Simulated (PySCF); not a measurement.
Atom-mapped SMILES (the numbers label the heavy atoms): `[CH3:1][c:2]1[cH:3][p:4][c:5]([Cl:6])[p:7][c:8]1[CH3:9]`. Hydrogens are named by the atom that carries them.

Averaged over atoms made equivalent by symmetry, fast rotation or ring inversion, no solvent, non-relativistic, a single conformation. Shielding tensors at PBE0/pcSseg-1 (GIAO); coordinates at the GFN2-xTB level; PySCF 2.14.

δ = σ(ref) − σ, references computed at the same level: 13C (186.93 ppm) against TMS.

**Question.** Do the 13C shifts follow the atomic charges (in e)? Tabulate both.

**Answer.** 
```csv
atoms,hybridisation,δ (ppm),σ para (ppm),Hirshfeld,IAO,Mulliken,ESP-fitted
C5,sp2,220.5,-298,-0.11,-0.48,-0.67,+0.13
C8,sp2,179.5,-258,-0.04,-0.20,-0.55,+0.42
C3,sp2,167.3,-241,-0.11,-0.38,-0.33,-0.01
C2,sp2,145.7,-216,+0.01,+0.03,-0.21,-0.17
C1,sp3,28.2,-89,-0.11,-0.42,-0.14,-0.52
C9,sp3,28.1,-88,-0.12,-0.42,-0.16,-0.52
```

Correlation coefficients of δ with charge over these carbons: Hirshfeld +0.32, IAO +0.20, Mulliken -0.86, ESP-fitted +0.89; with the paramagnetic shielding -1.00. Among the 4 sp2 carbons alone: Hirshfeld -0.71, IAO -0.82, Mulliken -0.95, ESP-fitted +0.49. With so few points, grouped by hybridisation, these coefficients are fragile. Charge is one influence among several: hybridisation and low-lying excitations act through the paramagnetic term.

Carbons that carry Cl, above all several Cl atoms, come out too deshielded, partly because spin–orbit coupling is missing. Shifts are as computed. Against solution values, carbons near 30 ppm lie about +3 ppm off and those near 130 ppm about +5 ppm; carbons on Cl a further +6 ppm. Of 1211 compounds with measured shifts, 218 miss one by over three times the rms of a fit or turn the order of signals round; such compounds aren't used in these exercises.

The PBE0/pcSseg-1 NMR shielding run behind this (16 atoms in its input) needed 36 s of wall time on one thread of Arm Neoverse V2, with a peak memory of 0.94 GiB. The host was shared with other jobs, which can slow a run.
